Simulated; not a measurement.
Reactions of CH$_{7}$InN$_{2}$O, SMILES `C[O][In]([NH2])[NH2]`.

Isolated molecules relaxed with PBE0-D4/def2-TZVP; ΔE leaves out vibrations. CBS: MP2 limit from def2 TZ/QZ plus the TZ coupled-cluster correction, frozen cores. This one scheme is used for every species. Functionals use def2-TZVPP. def2 core potentials past Kr. For In outer-core shells are correlated without core-valence functions, which leaves a few kJ/mol of doubt a bond. Each species was taken in one conformer, which may not be the lowest.

```
                                                                            reaction  B2PLYP (kJ/mol)  LDA (SPW92) (kJ/mol)  CCSD(T)/CBS(def2) (kJ/mol)
`C[O][In]([NH2])[NH2]` + `O[SiH2][SiH3]` → `CO[SiH2][SiH3]` + `[NH2][In]([NH2])[OH]`              -11                    -8                         -11
                          `C[O][In]([NH2])[NH2]` + H₂S → `C[O][In]([NH2])[SH]` + NH₃              -88                   -90                         -87
                  `C[O][In]([NH2])[NH2]` + `CNC` → `C[N](C)[In]([NH2])[NH2]` + CH₃OH               28                    19                          19
                                  `C[O][In]([NH2])[NH2]` → `[NH2][InH][NH2]` + `C=O`              113                   147                         127
```

Largest T1 diagnostic: 0.015, for `C=O`.

Wall-clock times of runs on species here: PBE0-D4/def2-TZVP vibrational analysis (12 runs), 2.9 s to 7.2 min each. They ran on 2 to 4 threads of various AMD EPYC and Arm Neoverse processors (where recorded), plus one NVIDIA H100 GPU for one of the runs. Some shared hosts and GPUs; development build.
